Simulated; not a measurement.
Isolated molecules relaxed with PBE0-D4/def2-TZVP; ΔE leaves out vibrations. CCSD(T)/CBS is the MP2 limit (def2-TZVPP, def2-QZVPP) plus CCSD(T) − MP2 in def2-TZVPP, frozen cores. This one scheme is used for every species. Functionals use def2-TZVPP. HSE06 is defined as in plane-wave codes. def2 core potentials past Kr. For Te outer-core shells are correlated without core-valence functions, which leaves a few kJ/mol of doubt a bond. Each species was taken in one conformer, which may not be the lowest.

Reaction (formal exchange of groups at a Te–C bond): `O=C(O)[TeH]` + CH₃SH → `SC[TeH]` + `O=CO`

`O=C(O)[TeH]`:

Z-matrix (Å, degrees):
```
C
O 1 1.341
Te 1 2.134 2 108.4
O 1 1.191 2 124.8 3 180.0
H 2 0.971 1 107.1 3 -180.0
H 3 1.654 1 90.2 2 180.0
```

CH₃SH:

Z-matrix (Å, degrees):
```
C
S 1 1.806
H 1 1.089 2 111.5
H 1 1.089 2 111.5 3 -123.8
H 1 1.090 2 106.2 3 118.1
H 2 1.342 1 97.1 3 61.9
```

`SC[TeH]`:

```xyz
7

S    -0.913    0.815   -1.413
C     0.054   -0.296   -0.389
Te    0.965    0.760    1.256
H    -1.817    1.151   -0.478
H    -0.548   -1.114   -0.001
H     0.839   -0.692   -1.029
H     1.421   -0.625    2.054
```

`O=CO`:

Z-matrix (Å, degrees):
```
C
O 1 1.194
O 1 1.335 2 125.1
H 1 1.099 2 125.1 3 -180.0
H 3 0.969 1 107.3 2 0.0
```

| level | ΔE (kcal/mol) |
| --- | --- |
| HSE06-D4 | 4.9 |
| BHLYP | 4.5 |
| RPA@PBE/def2-TZVPP | 3.5 |
| MP2/def2-SVP | 3.6 |

What does CCSD(T)/CBS give? (An estimate is asked.)

Computed: +3.2 kcal/mol. The listed levels differ from it by 1.7, 1.3, 0.3, 0.4 kcal/mol.

Largest T1 diagnostic among the species: 0.016.

From r2SCAN to r2SCAN0 (25 % exact exchange), in def2-TZVPP and without D4, ΔE moves by −1.3 kcal/mol. Leaving LDA and LC-ωPBE aside and taking each functional with its dispersion term where it has one, the values, not all of them listed here, spread over 3.0 kcal/mol, from BHLYP-D4 to r2SCAN-D4.

CCSD(T)/CBS has its own doubt, a few kJ/mol and more with outer-core shells, so smaller differences from it don't rank the levels.

Wall times of runs on species here (5 to 7 atoms): PBE0-D4/def2-TZVPP single point (4 runs), 0.35 to 2.8 s each; BHLYP-D4/def2-TZVPP single point (4 runs), 0.4 to 3.6 s each; r2SCAN-D4/def2-TZVPP single point (4 runs), 0.65 to 6.5 s each; PBE0-D4/def2-TZVP relaxation (4 runs), 2.7 to 23 s each; CCSD(T)/def2-TZVPP single point (4 runs), 1.4 to 68 s each; CCSD(T)/def2-QZVPP single point (2 runs), 14 s to 8 min each. They ran on 2 to 4 threads of various AMD EPYC, Arm Neoverse and Intel Xeon processors. The hosts were shared with other jobs. The program was a development build.
